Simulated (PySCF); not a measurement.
Below is a simulated gas-phase C 1s photoelectron spectrum of `C(C)[C@H](C)C[O][GeH2][C]#C`.

Every computed line was given a Gaussian of 1.0 eV full width at half maximum and an area set by the number of equivalent atoms; the highest printed point is 100. Method used: delta-SCF UKS SCAN, pcX-2 on the ionised atom, pcseg-1 elsewhere, spin-free X2C (PySCF).

binding energy (eV), intensity and a bar:
```
    288.6          0 
    288.7          0 
    288.8          0 
    288.9          1 
    289.0          2 #
    289.1          3 #
    289.2          6 ##
    289.3         10 ###
    289.4         16 #####
    289.5         24 #######
    289.6         35 ##########
    289.7         47 ##############
    289.8         61 ##################
    289.9         74 ######################
    290.0         86 ##########################
    290.1         95 #############################
    290.2        100 ##############################
    290.3        100 ##############################
    290.4         95 #############################
    290.5         87 ##########################
    290.6         75 #######################
    290.7         63 ###################
    290.8         51 ###############
    290.9         40 ############
    291.0         31 #########
    291.1         25 ########
    291.2         22 #######
    291.3         20 ######
    291.4         19 ######
    291.5         19 ######
    291.6         19 ######
    291.7         18 #####
    291.8         17 #####
    291.9         15 ####
    292.0         12 ####
    292.1         10 ###
    292.2          7 ##
    292.3          5 ##
    292.4          3 #
    292.5          2 #
    292.6          1 
    292.7          1 
    292.8          0 
    292.9          0 
    293.0          0 
    293.1          0
```

Count the maxima, the lines and the sites behind this envelope.

The curve has 1 maximum (at 290.2 eV). Under it lie 7 lines from 7 inequivalent carbon sites. At this width some lines have no maximum of their own.

Decompose the envelope and assign each component. Numbering: `[CH:1]#[C:2][GeH2:3][O:4][CH2:5][C@@H:6]([CH3:7])[CH2:8][CH3:9]`.

```tsv
position (eV)	relative area	line	atoms	environment
290.09	1	C 1s	C8	chain CH2 carbon
290.14	1	C 1s	C7	methyl carbon
290.21	1	C 1s	C9	methyl carbon
290.23	1	C 1s	C6	sp3 CH carbon
290.35	1	C 1s	C2	alkyne carbon
290.53	1	C 1s	C1	terminal alkyne carbon
291.63	1	C 1s	C5	sp3 carbon bound to oxygen
```

What are the centre and the root-mean-square width of the whole band?

The area-weighted mean of the lines is 290.45 eV. Their own spread about it is 0.50 eV (rms) and each Gaussian has σ = 1.0/2.355 = 0.42 eV; the variances add, which gives 0.66 eV.

The listed C 1s values span 1.54 eV, from C8 (bonded to 2 C and 2 H) to C5 (bonded to O, C and 2 H). The widest gap between neighbouring values is 1.10 eV, between 290.53 and 291.63 eV. The values 290.21 and 290.23 eV lie too close for their order to be trusted.

The curve has no shake-up lines and no vibrational structure. The unrestricted hole states depart most from a pure doublet (⟨S²⟩ = 0.75; over 0.85 named) for C 1s of C1 (0.86) and C 1s of C2 (0.87), which makes these values less certain. Isolated species at its PBE0-D3(BJ)/def2-SVP geometry (one conformer only).

The run took 2.8 min of wall time on an Arm Neoverse V1 with one thread, no GPU, on a shared host, and the process peaked at 0.97 GiB of memory.

Conformer computed: `[CH:1]#[C:2][GeH2:3][O:4][CH2:5][C@@H:6]([CH3:7])[CH2:8][CH3:9]`: C2–Ge3–O4–C5 54°, Ge3–O4–C5–C6 -164°, O4–C5–C6–C7 -65°, C5–C6–C8–C9 57°.
